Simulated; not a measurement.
Input:

Input:
```yaml
crystal:
  periodic: [false, false, false]
  atoms:
    - {symbol: O, position_ang: [-1.44519553, 0.09522087, -0.08145760]}
    - {symbol: Si, position_ang: [0.08755461, 0.00914778, -0.00119263]}
    - {symbol: O, position_ang: [1.56144574, -0.19888809, 0.12744914]}
    - {symbol: H, position_ang: [-2.15576622, 0.70126888, -0.35123545]}
basis:
  gaussian:
    orbitals: def2-TZVP
hamiltonian:
  xc: {name: HF}
total_charge: 1
relax: {f_tol: 0.003, max_steps: 100}
```

**Question.** What final total energy does it print?

**Answer.** -439.01115 Eh (HF/def2-TZVP). The basis has 105 functions.

It need not be the lowest isomer of its formula.
